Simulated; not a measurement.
H3Al, charge +1, doublet, geometry from GFN2-xTB (such geometries of metal compounds can be far from the true shape) (a state made from the parent by changing its charge; the spin is typed, not shown lowest); WB97X/cc-pVDZ.

A correct input:

Input for the program:
Input:
```yaml
crystal:
  periodic: [false, false, false]
  atoms:
    - {symbol: Al, position_ang: [0.00000000, -0.00000000, 0.00000000]}
    - {symbol: H, position_ang: [0.66355791, -0.46988042, 1.38189317]}
    - {symbol: H, position_ang: [-0.28462750, 1.55554747, -0.26454621]}
    - {symbol: H, position_ang: [-0.37893041, -1.08566705, -1.11734696]}
basis:
  gaussian:
    orbitals: cc-pVDZ
hamiltonian:
  xc: {name: wB97X}
total_charge: 1
magnetization: {spin_polarized: true, initial_magnetization: 1}
```

It converges to -243.76456 Eh.

Edit:
```diff
 total_charge: 1
-magnetization: {spin_polarized: true, initial_magnetization: 1}
+magnetization: {spin_polarized: true, initial_magnetization: 3}
```

### Question
What happens when this is run?

### Answer
3 unpaired electrons were typed, another state of the same parity. The run ends without an error, but with the wrong result: -243.58017 Eh against -243.76456 Eh for the correct input (115.7 kcal/mol). Signs: <S^2> 3.77 in place of 0.76.

Edit:
```diff
 total_charge: 1
-magnetization: {spin_polarized: true, initial_magnetization: 1}
+magnetization: {spin_polarized: true, initial_magnetization: 2}
```

### Question
Predict the outcome of the edited job.

### Answer
initial_magnetization was given the multiplicity, not the unpaired electrons. The program stops before any SCF cycle: `Error: a molecule whose nuclei and cores have a total charge of 16 cannot have a net charge of 1 together with 2 unpaired electrons`.

Edit:
```diff
-    - {symbol: H, position_ang: [0.66355791, -0.46988042, 1.38189317]}
+    - {symbol: H, position_ang: [0.19906737, -0.14096413, 0.41456795]}
```

### Question
Predict the outcome of the edited job.

### Answer
Two atoms were placed far too close. The run ends without an error, but with the wrong result: -241.57715 Eh against -243.76456 Eh for the correct input (2.19 Eh).
